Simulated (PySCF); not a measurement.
C4H12InN, SMILES CC(C)(C)[NH][InH2], GFN2-xTB optimised geometry.

```
18

In    -1.92     0.85     0.00
H     -2.96    -0.49    -0.28
H     -2.64     2.41     0.00
N      0.11     0.85     0.00
C      0.93    -0.30     0.33
C      1.08    -0.48     1.84
C      0.28    -1.54    -0.28
C      2.32    -0.10    -0.30
H      0.49     1.69     0.42
H      0.09    -0.60     2.29
H      1.68    -1.36     2.08
H      1.55     0.40     2.29
H      0.93    -2.41    -0.19
H      0.06    -1.36    -1.33
H     -0.66    -1.74     0.24
H      2.96    -0.96    -0.10
H      2.23     0.04    -1.37
H      2.80     0.79     0.12
```

Density from PySCF with B3LYP/def2-SVP, def2 effective core potentials past Kr at that geometry. The core electrons that the potentials of In replace are not part of the density.

Minimum of the electron density along straight lines between bonded atoms, close to the bond critical point (lines longer than 1.1 times the sum of covalent radii, or with two minima, are not listed):

```tsv
bond	length / Å	ρ at the minimum / e bohr⁻³	∇²ρ there / e bohr⁻⁵	position (fraction from the first atom)
In1–H2	1.715	0.103	0.17	0.63
In1–H3	1.719	0.101	0.18	0.63
In1–N4	2.026	0.106	0.48	0.51
N4–C5	1.451	0.271	-0.76	0.61
C5–C6	1.535	0.246	-0.57	0.50
C5–C7	1.527	0.249	-0.59	0.50
C5–C8	1.536	0.245	-0.57	0.50
N4–H9	1.017	0.330	-1.48	0.76
C6–H10	1.094	0.273	-0.98	0.62
C6–H11	1.088	0.277	-1.01	0.62
C6–H12	1.089	0.276	-1.00	0.62
C7–H13	1.087	0.277	-1.02	0.62
C7–H14	1.091	0.276	-1.00	0.62
C7–H15	1.094	0.274	-0.99	0.62
C8–H16	1.087	0.277	-1.01	0.62
C8–H17	1.087	0.278	-1.03	0.63
C8–H18	1.088	0.276	-1.00	0.62
```
